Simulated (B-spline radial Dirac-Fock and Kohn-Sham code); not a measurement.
# Scattering functions of Cm⁵¹⁺

System: Cm⁵¹⁺ in the configuration [Kr] 4d9.

Input of the calculation (task.json; shells as n, l, electrons):

```json
{"items": [{
  "Z": 96,
  "q": 51,
  "cfg": [[1, 0, 2], [2, 0, 2], [2, 1, 6], [3, 0, 2], [3, 1, 6], [3, 2, 10], [4, 0, 2], [4, 1, 6], [4, 2, 9]],
  "A": 247,
  "rrms": 5.8153,
  "do": ["scatter"],
  "s": [0.0, 0.09, 0.11, 0.13, 0.15, 0.18, 0.22, 0.26, 0.31, 0.36, 0.44, 0.52, 0.62, 0.74, 0.88, 1.05, 1.25, 1.49, 1.78, 2.12, 2.53, 3.02, 3.6],
  "pz": [0, 0.1, 0.2, 0.3, 0.4, 0.5, 0.6, 0.8, 1.0, 1.2, 1.4, 1.6, 1.8, 2.0, 2.5, 3.0, 4.0, 5.0, 7.0, 10.0, 15.0, 20.0, 30.0, 40.0, 60.0, 100.0],
  "hv_scatter": [2000, 5000, 8047.8, 17479.3, 30000, 50000, 100000, 200000]
}]}
```

Launch: `python xray_run.py task.json out`

Level of theory: configuration-average Dirac-Fock orbitals; a radial B-spline solver. f₀ is the Fourier transform of the spherical electron density, S the Waller-Hartree incoherent function, and s = sin θ/λ. The electron scattering factor follows from the Mott-Bethe formula f_e = 0.023934 Å⁻¹·(Z − f₀)/s².

| s (Å⁻¹) | f₀ | S | f_e (Å) |
| --- | --- | --- | --- |
| 0 | 45.000 | 0.000 | – |
| 0.09 | 44.876 | 0.103 | 151.063 |
| 0.11 | 44.814 | 0.153 | 101.246 |
| 0.13 | 44.741 | 0.214 | 72.594 |
| 0.15 | 44.656 | 0.284 | 54.617 |
| 0.18 | 44.505 | 0.407 | 38.039 |
| 0.22 | 44.264 | 0.604 | 25.584 |
| 0.26 | 43.978 | 0.836 | 18.419 |
| 0.31 | 43.558 | 1.174 | 13.061 |
| 0.36 | 43.072 | 1.561 | 9.774 |
| 0.44 | 42.169 | 2.270 | 6.655 |
| 0.52 | 41.125 | 3.072 | 4.857 |
| 0.62 | 39.652 | 4.175 | 3.508 |
| 0.74 | 37.694 | 5.594 | 2.548 |
| 0.88 | 35.239 | 7.308 | 1.878 |
| 1.05 | 32.168 | 9.380 | 1.386 |
| 1.25 | 28.654 | 11.715 | 1.032 |
| 1.49 | 24.862 | 14.326 | 0.767 |
| 1.78 | 21.142 | 17.220 | 0.565 |
| 2.12 | 17.985 | 20.278 | 0.415 |
| 2.53 | 15.441 | 23.443 | 0.301 |
| 3.02 | 13.286 | 26.452 | 0.217 |
| 3.6 | 11.102 | 29.161 | 0.157 |

f₀ starts at the number of electrons, 45, and has fallen to half at s ≈ 1.67 Å⁻¹. The sum of ⟨r²⟩ over the electrons is 2.090 bohr². For an ion f_e diverges as s goes to zero, because of the net charge.
